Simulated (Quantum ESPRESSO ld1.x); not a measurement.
Fm28+, configuration [Xe] 4f14 5d4. All-electron calculation, Dirac Kohn-Sham, PBEsol, spin-unpolarised, spherical densities, point nucleus; open shells are shared between the two j in proportion to 2j + 1. Program: ld1.x of Quantum ESPRESSO 7.5.

Radial electron density D(r) = 4 pi r^2 rho(r):

| r (bohr) | D(r) (e/bohr) |
|---|---|
| 0.002313 | 90.49 |
| 0.003061 | 114.1 |
| 0.004017 | 136.6 |
| 0.005315 | 155.0 |
| 0.007033 | 163.6 |
| 0.009305 | 159.8 |
| 0.01221 | 148.4 |
| 0.01616 | 141.4 |
| 0.02138 | 153.4 |
| 0.02829 | 181.7 |
| 0.03714 | 197.5 |
| 0.04914 | 179.9 |
| 0.06501 | 160.1 |
| 0.08602 | 180.7 |
| 0.1129 | 192.3 |
| 0.1494 | 146.2 |
| 0.1977 | 126.4 |
| 0.2595 | 143.3 |
| 0.3433 | 102.3 |
| 0.4542 | 52.33 |
| 0.601 | 34.67 |
| 0.7889 | 15.10 |
| 1.044 | 2.286 |
| 1.381 | 0.09257 |
| 1.827 | 0.0006929 |

D(r) has 4 maxima, at r = 0.00744, 0.0371, 0.105, 0.255 bohr, and minima at 0.0159, 0.0655, 0.184 bohr, inside which lie 2.11, 10.80, 30.17 electrons.

Time and hardware: the calculation behind this took 0.74 s of wall time on one thread (processor not recorded).
